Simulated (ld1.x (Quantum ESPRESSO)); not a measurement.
# Transferability test, TM potential for beryllium (Be)

```json
{"Element": "Be (Z = 4)", "Generator": "ld1.x (Quantum ESPRESSO) 7.5", "Type": "norm-conserving Troullier–Martins (Kleinman–Bylander form)", "Functional": "PBE", "Relativity": "non-relativistic", "Frozen core": "none", "Valence charge": "4", "Reference configuration": "1s2 2s2 2p0", "Partial waves": "2p (bound, empty): rc 4.20 bohr; 1s (bound): rc 0.40 bohr", "Local potential": "the s channel", "Core correction": "none"}
```

Occupied shells without a wave of their own: 2s. They enter only through the test configuration that unscreens the potential.

Energies are relative to the spin-unpolarised reference configuration 1s2 2s2 2p0; without spin polarisation the order of configurations can differ from experiment. Not all tests gave a result: 2 of 7 tests not solved or not reliable. Left out of the table: 1s2 2s0 2p2 (solver errors, printed error -14.3 eV); 1s2 2s0 2p1 (solver errors, printed error -4.1 eV).

```json
{"valence configuration": "1s2 2s1 2p0", "charge": "+1", "ΔE all-electron (eV)": "9.549", "error AE − PS (meV)": "+14"}
{"valence configuration": "1s2 2s0 2p0", "charge": "+2", "ΔE all-electron (eV)": "27.494", "error AE − PS (meV)": "+40"}
{"valence configuration": "1s2 2s1.5 2p0", "charge": "+0.5", "ΔE all-electron (eV)": "3.760", "error AE − PS (meV)": "+6.1"}
{"valence configuration": "1s2 2s1 2p1", "charge": "0", "ΔE all-electron (eV)": "3.610", "error AE − PS (meV)": "+14"}
{"valence configuration": "1s1 2s2 2p0", "charge": "+1", "ΔE all-electron (eV)": "128.261", "error AE − PS (meV)": "+61"}
```

Levels in the configuration 1s2 2s0 2p0:

```tsv
level	all-electron (eV)	pseudo (eV)
1s	-132.260	-132.206
```

Run time: the run behind this took 0.9 s (wall time) on one thread (processor not recorded).
